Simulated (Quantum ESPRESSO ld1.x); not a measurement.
Task: Fr4+, 83 electrons, occupied as [Hg] 6p3. All-electron calculation, non-relativistic Kohn-Sham, LDA (Slater exchange, VWN5 correlation), spin-unpolarised, spherical densities, point nucleus; relativity is left out, which matters for an element this heavy. Program: ld1.x of Quantum ESPRESSO 7.5. Some entries of the table are withheld. Estimate them.

orbital  occ.  eigenvalue (eV)  <r^2> (bohr^2)
1s          2       -89382.223       0.0004043
2s          2       -15325.314        0.006237
2p          6       -14799.726        0.004585
3s          2              (1)         0.03796
3p          6        -3539.328         0.03473
3d         10        -3062.541             (2)
4s          2         -933.810             (3)
4p          6         -819.171          0.1769
4d         10              (4)          0.1790
4f         14         -313.100          0.1787
5s          2         -216.306          0.7856
5p          6         -174.439          0.8760
5d         10         -103.107             (5)
6s          2          -58.426             (6)
6p          3          -46.770           4.736

Result: 
(1) 3s eigenvalue (eV): -3793.813
(2) 3d <r^2> (bohr^2): 0.02643
(3) 4s <r^2> (bohr^2): 0.1750
(4) 4d eigenvalue (eV): -605.948
(5) 5d <r^2> (bohr^2): 1.173
(6) 6s <r^2> (bohr^2): 3.846

Time and hardware: the calculation behind this needed 1.3 s of wall time on one thread (processor not recorded).
